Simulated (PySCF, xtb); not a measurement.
B(Cl)3(NH3) (BCl3H3N), SMILES B(Cl)(Cl)Cl.N (of its parts, which are bonded in the computed structure), neutral, multiplicity 1.

Harmonic wavenumbers (cm⁻¹) from GFN2-xTB run with xtb at its own minimum, in rising order: 87, 176, 176, 248, 248, 270, 431, 534, 535, 612, 830, 830, 1282, 1442, 1442, 3333, 3344, 3344.

Q: What does PBE-D3(BJ)/def2-SVP in PySCF give at its own minimum? (An estimate is asked for; the answer gives what the named calculation found.)

A: 144, 196, 196, 275, 275, 299, 462, 680, 680, 750, 946, 946, 1278, 1538, 1538, 3340, 3468, 3468. Paired by order, the mean absolute difference is 74 cm⁻¹ and the zero-point energies are 27.4 and 29.3 kcal/mol.
